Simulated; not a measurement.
Results of a calculation; reference values are marked as such.
Numerical settings for the hassium ion Hs3+, [Rn] 5f14 6d4 7s1. Level of theory: scalar-relativistic Kohn-Sham, PBE, spin-polarised, spherical densities, finite nucleus; open shells are filled with parallel spins first (spin-orbit coupling, left out, can overturn this in heavy ions); Fermi nuclear charge, rms radius 5.97 fm (estimated from 0.836 A^(1/3) + 0.57 fm) (a radial shooting solver on a logarithmic mesh with Libxc functionals). The defaults (mesh step 0.008 in ln r, mesh end at 40 bohr or more with all orbitals vanishing there, Anderson mixing 0.5 over 9 steps, residual threshold near 1e-9 with the energy settled to 1e-9 hartree or 1e-11 of itself, here a cap of 75 iterations) give E = -42523.183 hartree and 7s at -34.621 eV in 15 iterations. Run on one thread of a shared host, so times are rough (Arm Neoverse N1): 0.47 s of CPU time, 0.47 s wall, 15 iterations on 2297 mesh points. Changes against that run (0 stands for a change within the tolerance of the run):

[
 {"setting": "mesh step in ln r 0.003", "iterations": "15", "converged": "yes", "E (mhartree)": "0", "e(7s) (meV)": "0", "CPU (s)": "1.2"},
 {"setting": "mesh step in ln r 0.12", "iterations": "2", "converged": "no", "E (mhartree)": "diverged", "e(7s) (meV)": "-", "CPU (s)": "0.02"},
 {"setting": "mesh step in ln r 0.08", "iterations": "4", "converged": "no", "E (mhartree)": "diverged", "e(7s) (meV)": "-", "CPU (s)": "0.03"},
 {"setting": "mesh end (bohr) 20", "iterations": "15", "converged": "yes", "E (mhartree)": "0", "e(7s) (meV)": "0", "CPU (s)": "0.46"},
 {"setting": "mesh end (bohr) 1", "iterations": "14", "converged": "level above zero", "E (mhartree)": "+3.93e+05", "e(7s) (meV)": "+1.53e+06", "CPU (s)": "0.33"},
 {"setting": "residual threshold 1e-16", "iterations": "75", "converged": "no", "E (mhartree)": "0", "e(7s) (meV)": "0", "CPU (s)": "1"},
 {"setting": "residual threshold 1e-05", "iterations": "11", "converged": "yes", "E (mhartree)": "0", "e(7s) (meV)": "+0.158", "CPU (s)": "0.39"},
 {"setting": "mixing 0.2", "iterations": "18", "converged": "yes", "E (mhartree)": "0", "e(7s) (meV)": "0", "CPU (s)": "0.55"},
 {"setting": "linear mixing, mixing 0.2", "iterations": "75", "converged": "no", "E (mhartree)": "0", "e(7s) (meV)": "0", "CPU (s)": "1.8"},
 {"setting": "linear mixing, mixing 0.8", "iterations": "75", "converged": "no", "E (mhartree)": "-0.00248", "e(7s) (meV)": "-0.0499", "CPU (s)": "2.2"},
 {"setting": "mixing history 20", "iterations": "20", "converged": "yes", "E (mhartree)": "0", "e(7s) (meV)": "0", "CPU (s)": "0.57"},
 {"setting": "iteration cap 5", "iterations": "5", "converged": "no", "E (mhartree)": "+15.2", "e(7s) (meV)": "-6.09", "CPU (s)": "0.19"}
]

Settled on a wrong energy, with an occupied level pushed above zero by the early mesh end: mesh end (bohr) 1 (+393 hartree). Apart from these: no run marked as converged misses the energy by more than 1 mhartree. A mesh that ends early acts as a hard wall.
